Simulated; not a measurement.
Results of a calculation; reference values are marked as such.
At4+, 81 electrons, occupied as [Hg] 5f1 (not the ground configuration).

Code: a radial shooting solver on a logarithmic mesh with Libxc functionals. Model: Dirac Kohn-Sham, PBE, spin-unpolarised, spherical densities, point nucleus; open shells fill j = l - 1/2 first.

Energy parts (eV):
total: -623778.10
kinetic: 736810.72
electron-nucleus: -1584128.37
Hartree: 234815.53
exchange-correlation: -11275.98

Orbitals (lengths in bohr, moments of r in powers of bohr; r(max) is where P^2 peaks):
1s1/2: occ. 2; eigenvalue (eV) -95802.25; <r^2> 0.0003248; r(max) 0.009289; <1/r> 107.4; <r> 0.01528; small-component weight 1.06e-01
2s1/2: occ. 2; eigenvalue (eV) -17386.12; <r^2> 0.004850; r(max) 0.05453; <1/r> 26.72; <r> 0.06355; small-component weight 2.47e-02
2p1/2: occ. 2; eigenvalue (eV) -16717.78; <r^2> 0.003395; r(max) 0.03964; <1/r> 26.64; <r> 0.05196; small-component weight 2.48e-02
2p3/2: occ. 4; eigenvalue (eV) -14116.94; <r^2> 0.004571; r(max) 0.04771; <1/r> 20.80; <r> 0.06126; small-component weight 2.15e-02
3s1/2: occ. 2; eigenvalue (eV) -4273.611; <r^2> 0.03139; r(max) 0.1535; <1/r> 9.780; <r> 0.1652; small-component weight 8.35e-03
3p1/2: occ. 2; eigenvalue (eV) -3971.706; <r^2> 0.02843; r(max) 0.1428; <1/r> 9.682; <r> 0.1559; small-component weight 8.30e-03
3p3/2: occ. 4; eigenvalue (eV) -3385.357; <r^2> 0.03470; r(max) 0.1590; <1/r> 8.149; <r> 0.1728; small-component weight 7.36e-03
3d3/2: occ. 4; eigenvalue (eV) -2895.492; <r^2> 0.02633; r(max) 0.1231; <1/r> 8.051; <r> 0.1498; small-component weight 7.25e-03
3d5/2: occ. 6; eigenvalue (eV) -2772.241; <r^2> 0.02801; r(max) 0.1275; <1/r> 7.719; <r> 0.1548; small-component weight 7.00e-03
4s1/2: occ. 2; eigenvalue (eV) -1039.163; <r^2> 0.1489; r(max) 0.3439; <1/r> 4.167; <r> 0.3630; small-component weight 2.92e-03
4p1/2: occ. 2; eigenvalue (eV) -906.8169; <r^2> 0.1503; r(max) 0.3409; <1/r> 4.055; <r> 0.3632; small-component weight 2.82e-03
4p3/2: occ. 4; eigenvalue (eV) -760.3785; <r^2> 0.1802; r(max) 0.3733; <1/r> 3.526; <r> 0.3982; small-component weight 2.46e-03
4d3/2: occ. 4; eigenvalue (eV) -546.3429; <r^2> 0.1846; r(max) 0.3632; <1/r> 3.335; <r> 0.3999; small-component weight 2.26e-03
4d5/2: occ. 6; eigenvalue (eV) -519.0421; <r^2> 0.1947; r(max) 0.3729; <1/r> 3.219; <r> 0.4109; small-component weight 2.17e-03
4f5/2: occ. 6; eigenvalue (eV) -240.1445; <r^2> 0.2042; r(max) 0.3254; <1/r> 2.906; <r> 0.4147; small-component weight 1.81e-03
4f7/2: occ. 8; eigenvalue (eV) -233.6465; <r^2> 0.2100; r(max) 0.3298; <1/r> 2.862; <r> 0.4206; small-component weight 1.78e-03
5s1/2: occ. 2; eigenvalue (eV) -228.2189; <r^2> 0.6965; r(max) 0.7368; <1/r> 1.772; <r> 0.7888; small-component weight 8.37e-04
5p1/2: occ. 2; eigenvalue (eV) -180.9585; <r^2> 0.7826; r(max) 0.7673; <1/r> 1.653; <r> 0.8340; small-component weight 7.48e-04
5p3/2: occ. 4; eigenvalue (eV) -151.0682; <r^2> 0.9496; r(max) 0.8417; <1/r> 1.460; <r> 0.9189; small-component weight 6.31e-04
5d3/2: occ. 4; eigenvalue (eV) -83.7661; <r^2> 1.357; r(max) 0.9483; <1/r> 1.207; <r> 1.090; small-component weight 4.49e-04
5d5/2: occ. 6; eigenvalue (eV) -79.7753; <r^2> 1.443; r(max) 0.9758; <1/r> 1.165; <r> 1.124; small-component weight 4.24e-04
5f5/2: occ. 1; eigenvalue (eV) -22.8112; <r^2> 6.361; r(max) 1.812; <1/r> 0.5545; <r> 2.313; small-component weight 1.00e-04
5f7/2: occ. 0; eigenvalue (eV) -22.6328; <r^2> 6.522; r(max) 1.846; <1/r> 0.5457; <r> 2.344; small-component weight 9.69e-05
6s1/2: occ. 2; eigenvalue (eV) -58.0103; <r^2> 3.655; r(max) 1.659; <1/r> 0.7202; <r> 1.812; small-component weight 1.82e-04
6p1/2: occ. 0; eigenvalue (eV) -45.6863; <r^2> 4.636; r(max) 1.844; <1/r> 0.6338; <r> 2.038; small-component weight 1.44e-04
6p3/2: occ. 0; eigenvalue (eV) -41.0178; <r^2> 5.555; r(max) 2.031; <1/r> 0.5717; <r> 2.232; small-component weight 1.22e-04
6d3/2: occ. 0; eigenvalue (eV) -26.0326; <r^2> 9.749; r(max) 2.675; <1/r> 0.4292; <r> 2.953; small-component weight 7.40e-05
6d5/2: occ. 0; eigenvalue (eV) -25.5084; <r^2> 10.17; r(max) 2.742; <1/r> 0.4202; <r> 3.017; small-component weight 7.19e-05
6f5/2: occ. 0; eigenvalue (eV) -12.8833; <r^2> 29.43; r(max) 5.074; <1/r> 0.2819; <r> 5.052; small-component weight 4.18e-05
6f7/2: occ. 0; eigenvalue (eV) -12.8101; <r^2> 29.80; r(max) 5.112; <1/r> 0.2799; <r> 5.083; small-component weight 4.11e-05
7s1/2: occ. 0; eigenvalue (eV) -24.8743; <r^2> 14.93; r(max) 3.556; <1/r> 0.3528; <r> 3.672; small-component weight 5.74e-05

The highest occupied level is 5f5/2 at -22.811 eV. The configuration is held as typed, so some empty levels lie below it. The density falls to 0.001 e/bohr^3 at r = 3.64 bohr. Summed over all electrons, <r^2> = 41.21 bohr^2, which gives a Langevin (diamagnetic) susceptibility term of -32.6 x 10^-6 cm^3/mol.

Cost: the run behind this took 0.24 s of wall time on one thread (processor not recorded).
